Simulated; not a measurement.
Two structures of C$_{2}$H$_{8}$SSi, singlet, reached by relaxing down either side of one saddle point (PBE0-D4/def2-TZVP). Energies are electronic, without zero-point energy. Program: an electronic-structure code. Basis: def2-TZVPP and def2-QZVPP. Cores are frozen in the correlated methods. Extrapolation: Hartree–Fock as exp(−7.88 √X), correlation as X^−2.97. First:

```xyz
12
angstrom
Si -0.6701 0.6297 0.4804
C 0.9528 0.0614 1.3411
C -1.2282 -1.0724 -0.2188
H 1.0581 2.2876 -1.3390
S 0.6206 1.0510 -1.6312
H 1.5381 -0.6894 0.8008
H 1.6040 0.8984 1.6086
H 0.6393 -0.3961 2.2884
H -1.6812 -1.6040 0.6282
H -0.4284 -1.7111 -0.6070
H -2.0126 -0.9810 -0.9754
H -0.3923 1.5257 -2.3760
```

Second:

```csv
atom,x (Å),y (Å),z (Å)
Si1,-0.0429,0.5002,-0.0914
C2,1.1523,0.1029,1.2841
C3,-1.2689,-0.8786,-0.3723
H4,-0.7872,1.7529,0.2188
S5,1.1784,0.8232,-1.8309
H6,1.7278,-0.7964,1.0513
H7,1.8519,0.9251,1.4473
H8,0.6102,-0.0729,2.2169
H9,-1.8788,-1.0342,0.5225
H10,-0.7529,-1.8125,-0.6067
H11,-1.9413,-0.6453,-1.2010
H12,0.1514,1.1354,-2.6384
```

(1) Which bonds change from the first to the second?

(2) Give the saddle point's structure and its height above each. (Judge from chemistry; the value comes from the calculation.)

T1 diagnostic: at most 0.014. The restricted Hartree–Fock reference is unstable towards an unrestricted one at one or more of these structures.

## Answers

(1) C₂H₆Si (C[Si]C) + H₂S → C₂H₈SSi (C[SiH](C)S); bonds formed: Si1–H4; dative contacts that become bonds: Si1–S5; bonds broken: H4–S5.

(2) The calculation gives: 31.6 kJ/mol above the first and 291.8 kJ/mol above the second (CCSD(T) at an estimated basis limit (MP2 extrapolated from triple and quadruple zeta, plus CCSD(T) − MP2 in triple zeta)).
Si1  (-0.480, 0.679, 0.424)
C2  (1.032, 0.039, 1.372)
C3  (-1.248, -0.906, -0.280)
H4  (0.097, 1.947, -0.837)
S5  (0.973, 1.225, -1.740)
H6  (1.538, -0.793, 0.876)
H7  (1.756, 0.831, 1.575)
H8  (0.671, -0.317, 2.345)
H9  (-1.777, -1.400, 0.546)
H10  (-0.504, -1.606, -0.667)
H11  (-1.991, -0.700, -1.054)
H12  (-0.067, 1.002, -2.560)
(Å)

Losses and insertions of silylenes and their heavier kin drive the gas-phase chemistry of silicon and germanium vapour deposition.

For scale, one of the runs: CCSD(T)/def2-TZVPP, 258 basis functions (an equivalent command: `dft run in.yaml --threads 4`). The run took 110 s on 4 CPU threads (shared host), with 5.6 GiB of host memory at its peak.
